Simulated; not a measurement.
Compare A (`BC1C[SiH2][SiH2]1`) with its isomer B (`CB1[SiH2]C[SiH2]1`).

Isolated molecules relaxed with PBE0-D4/def2-TZVP; ΔE leaves out vibrations. CCSD(T)/CBS is the MP2 limit (def2-TZVPP, def2-QZVPP) plus CCSD(T) − MP2 in def2-TZVPP, frozen cores. Functionals use def2-TZVPP. B3LYP here is the variant with VWN-RPA as its local correlation; programs differ in this.

Problem. Which isomer does CCSD(T)/CBS put lower? Give the gap. (An estimate is asked.)

Solution. Computed: B, by 7.1 kcal/mol.

Problem. Give E(B) − E(A) in kcal/mol with CCSD/def2-TZVPP, B3LYP-D4, PBE-D4, ωB97M-V, CCSD(T)/def2-TZVPP, HF/def2-TZVPP, PBE0-D4. (An estimate is asked.)

Solution. The calculation gave: CCSD/def2-TZVPP -8.1, B3LYP-D4 -8.9, PBE-D4 -8.1, ωB97M-V -6.8, CCSD(T)/def2-TZVPP -7.2, HF/def2-TZVPP -11.9, PBE0-D4 -7.9. None reverses the order clearly.

Largest T1 diagnostic: 0.013.

In def2-TZVPP, CCSD(T) changes the Hartree–Fock value by +4.7 kcal/mol (the triples alone add +0.9 kcal/mol) and MP2 changes it by +7.3 kcal/mol. The D4 term adds +1.3 kcal/mol with B3LYP and +0.6 kcal/mol with PBE0; it sums over pairs of atoms, weighted by their polarisabilities, and B3LYP, whose exchange is more repulsive, gets the larger term.

Wall times of runs on species here (14 atoms): PBE-D4/def2-TZVPP single point (2 runs), 3.7 to 5 s each; B3LYP-D4/def2-TZVPP single point (2 runs), 8 to 11 s each; MP2/def2-QZVPP single point (2 runs), 34 to 57 s each; CCSD(T)/def2-TZVPP single point (2 runs), 13 to 16 min each. They ran on 4 threads of Arm Neoverse V1 or Arm Neoverse V2. The hosts were shared with other jobs. The program was a development build.
